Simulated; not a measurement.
The numbers below are computed, except where a source is named.
Species: At+. Configuration: [Hg] 6p4.

Code: a radial shooting solver on a logarithmic mesh with Libxc functionals. Model: scalar-relativistic Kohn-Sham, PBE, spin-unpolarised, spherical densities, point nucleus.

Energy parts (hartree):
total: -22867.5409
kinetic: 26143.8820
electron-nucleus: -57291.1808
Hartree: 8690.6092
exchange-correlation: -410.8512

Orbitals (lengths in bohr, moments of r in powers of bohr):
| orbital | occ. | eigenvalue (hartree) | <r^4> |
|---|---|---|---|
| 1s | 2 | -3526.242 | 2.946e-07 |
| 2s | 2 | -639.5325 | 0.00004188 |
| 2p | 6 | -543.7620 | 0.00003570 |
| 3s | 2 | -156.2893 | 0.001493 |
| 3p | 6 | -129.1294 | 0.001698 |
| 3d | 10 | -102.7516 | 0.001304 |
| 4s | 2 | -37.06504 | 0.03179 |
| 4p | 6 | -28.17388 | 0.04308 |
| 4d | 10 | -18.29086 | 0.05654 |
| 4f | 14 | -7.47929 | 0.08087 |
| 5s | 2 | -7.18556 | 0.6883 |
| 5p | 6 | -4.62402 | 1.186 |
| 5d | 10 | -1.78543 | 3.353 |
| 6s | 2 | -1.02410 | 25.53 |
| 6p | 4 | -0.53168 | 75.40 |

The highest occupied level is 6p at -14.468 eV. The density falls to 0.001 e/bohr^3 at r = 4.33 bohr.

Time and hardware: the run behind this took 0.21 s on one thread (processor not recorded).
